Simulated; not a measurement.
Correlation energies from several functionals, in hartree. Species: Li2+ 1s1; Cd2+ [Kr] 4d10; Cr [Ar] 3d5 4s1; Tl+ [Hg]; Am [Rn] 5f7 7s2. All-electron calculation, non-relativistic Kohn-Sham, exchange-only PBE, spin-polarised, spherical densities, point nucleus. Program: a radial shooting solver on a logarithmic mesh with Libxc functionals. Every spin shell is full or empty, so the densities are truly spherical. Functionals are evaluated on that one density, not self-consistently.

functional	Li2+	Cd2+	Cr	Tl+	Am
PW92	-0.034127	-4.4705	-1.9346	-8.3920	-10.013
Wigner	0	-2.4773	-1.1072	-4.3367	-5.0405
PBE	-0.0061497	-2.4889	-0.98094	-4.9413	-5.9685
PBEsol	-0.0085453	-2.8137	-1.1332	-5.5296	-6.6622
LYP	0	-2.3664	-1.0063	-4.3713	-5.1552
AM05	-0.029797	-4.1645	-1.7728	-7.9097	-9.4676
OP (B88)	0	-2.3080	-0.96557	-4.2853	-5.0614
revTPSS	0	-2.5189	-0.99982	-4.9814	-6.0149
r2SCAN	0	-2.4872	-0.99912	-4.9932	-6.0504
Tao-Mo	0	-2.4038	-0.92159	-4.8321	-5.8520

Time and hardware: 5 timed runs behind this took 0.08 to 0.5 s of wall time each (median 0.3 s), on one thread (processor not recorded).
